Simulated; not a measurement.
Values are calculated unless marked as measured or tabulated.
Co2+, configuration [Ne] 3s2 3p4 3d7 4f2 (not the ground configuration).

Level of theory: scalar-relativistic Kohn-Sham, SCAN, spin-polarised, spherical densities, finite nucleus; open shells are filled with parallel spins first; meta-GGA in the generalised Kohn-Sham scheme; Fermi nuclear charge, rms radius 3.7875 fm (a radial shooting solver on a logarithmic mesh with Libxc functionals).

Energy parts (eV):
part                      energy
total                 -37713.153
kinetic                38204.422
electron-nucleus      -89200.557
Hartree                14863.564
exchange-correlation   -1580.583

Orbitals (lengths in bohr, moments of r in powers of bohr; r(max) is where P^2 peaks):
orbital  occ.  eigenvalue (eV)       <r^4>   r(max)
1s up       1        -7678.880  0.00004649  0.03679
1s down     1        -7677.413  0.00004647  0.03678
2s up       1        -964.1881     0.01031   0.2126
2s down     1        -960.8347     0.01017   0.2126
2p up       3        -832.5588    0.007839   0.1719
2p down     3        -829.1248    0.007724   0.1719
3s up       1        -159.2204      0.6751   0.6628
3s down     1        -147.8704      0.7204   0.6661
3p up       3        -120.2854      0.8619   0.6697
3p down     1        -109.8411      0.9499   0.6744
3d up       5         -58.0552       1.716   0.6380
3d down     2         -49.6220       2.201   0.6463
4f up       2          -7.3866        1050    4.214

The highest occupied level is 4f up at -7.387 eV. Summed over all electrons, <r^2> = 63.67 bohr^2, which gives a Langevin (diamagnetic) susceptibility term of -50.4 x 10^-6 cm^3/mol. The electron density at the nucleus is 1.736e+04 e/bohr^3 (large components only).

Empty levels of this run are not shown, since the potential may be unsettled where no density lies.

Cost: the calculation behind this took 0.16 s of wall time on one thread (processor not recorded).
